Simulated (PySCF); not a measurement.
Al(H)2(F)(HNMe2) (C2H9AlFN), SMILES N(C)C.[AlH2][F] (of its parts, which are bonded in the computed structure), neutral, multiplicity 1. Atoms are numbered in the order given.

```xyz
14

Al     1.0324     0.6839     0.2796
H      2.1061    -0.1488     1.1455
H      1.3394     1.1837    -1.2202
F      0.0178     1.7164     1.1917
C      0.1498    -1.8412    -0.9735
N     -0.3703    -0.7944    -0.0725
C     -1.6411    -0.1955    -0.5333
H     -0.5869    -2.6573    -1.1311
H      0.3937    -1.3820    -1.9512
H      1.0803    -2.2613    -0.5449
H     -0.5249    -1.2117     0.8583
H     -2.4392    -0.9584    -0.6546
H     -1.4628     0.3002    -1.5078
H     -1.9474     0.5785     0.1944
```
Charge 0, spin multiplicity 1.

Geometry: PBE-D3(BJ)/def2-SVP. The structure was generated by enumeration; whether it is a known compound was not checked.

Level of theory: PBE-D3(BJ)/def2-SVP run with PySCF.

Frequencies are harmonic and unscaled.

```tsv
mode	ν (cm⁻¹)	IR (km/mol)	moving atoms (share of kinetic energy)
1	63	0.1	F 32 %, H 26 %, C 25 %, Al 16 %
2	137	4.6	F 43 %, C 26 %, H 19 %
3	196	3.5	H 70 %, C 11 %, N 11 %
4	225	3.9	H 47 %, C 21 %, F 16 %, Al 8 %
5	235	2.2	H 66 %, C 18 %
6	269	1.4	H 61 %, Al 20 %, C 16 %
7	367	5.3	H 49 %, C 22 %, N 18 %, Al 9 %
8	445	19.8	H 32 %, N 32 %, Al 18 %, C 18 %
9	521	13.8	H 77 %, N 17 %
10	562	100.5	H 76 %, Al 14 %
11	709	291.2	H 80 %, F 12 %
12	731	146.8	H 72 %, F 20 %
13	792	216.1	Al 37 %, H 34 %, F 29 %
14	908	30.7	C 49 %, H 26 %, N 25 %
15	984	56.0	H 94 %
16	1000	15.6	H 83 %, C 15 %
17	1052	0.4	H 72 %, C 24 %
18	1128	21.8	N 43 %, C 32 %, H 25 %
19	1195	5.8	H 55 %, N 23 %, C 22 %
20	1222	5.7	H 63 %, C 21 %, N 15 %
21	1369	2.3	H 87 %, C 12 %
22	1379	1.3	H 84 %, C 10 %
23	1397	1.9	H 83 %, C 16 %
24	1419	5.3	H 97 %
25	1427	20.0	H 95 %
26	1433	16.6	H 95 %
27	1437	22.0	H 96 %
28	1832	309.3	H 95 %
29	1838	100.3	H 98 %
30	2966	15.9	H 97 %
31	2967	39.3	H 97 %
32	3062	14.5	H 91 %, C 9 %
33	3066	2.5	H 91 %, C 9 %
34	3090	2.2	H 90 %, C 10 %
35	3103	0.1	H 90 %, C 10 %
36	3397	19.8	H 93 %
```
